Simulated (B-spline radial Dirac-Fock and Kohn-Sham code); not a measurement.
# Electron momentum distribution of Rf⁹⁴⁺: Compton profiles

System: rutherfordium as Rf⁹⁴⁺, configuration [He] 2s2 2p6 (predicted ground configuration).

Calculated with a B-spline atomic structure program, using the impulse approximation on relativistic Hartree-Fock (Dirac-Fock) wave functions, averaged over the configuration. pz is in atomic units of momentum; subshell profiles are per electron, for a selection of subshells; open shells are spread over both j values by their weights.

```
 pz   J total   J 2s1/2   J 2p1/2   J 2p3/2
  0    0.1270    0.0216    0.0102    0.0129
1.8    0.1268    0.0214    0.0102    0.0129
  2    0.1267    0.0214    0.0102    0.0129
2.5    0.1265    0.0213    0.0102    0.0129
  3    0.1263    0.0212    0.0102    0.0129
  4    0.1256    0.0209    0.0102    0.0129
  5    0.1249    0.0205    0.0102    0.0129
  7    0.1228    0.0196    0.0101    0.0129
 10    0.1184    0.0177    0.0101    0.0127
 15    0.1081    0.0140   0.00988    0.0122
 20   0.09501    0.0101   0.00941    0.0112
 30   0.06680   0.00427   0.00776   0.00813
 40   0.04375   0.00155   0.00571   0.00504
 60   0.01913  0.000519   0.00257   0.00156
100  0.005709  0.000408  0.000500  0.000157
```

J(0) = 0.1270. The 2p3/2 subshell gives the largest part, 41 %.

Mean momentum ⟨p⟩ by subshell (a.u.): 1s1/2 145, 2s1/2 52.0, 2p1/2 66.4, 2p3/2 48.7.
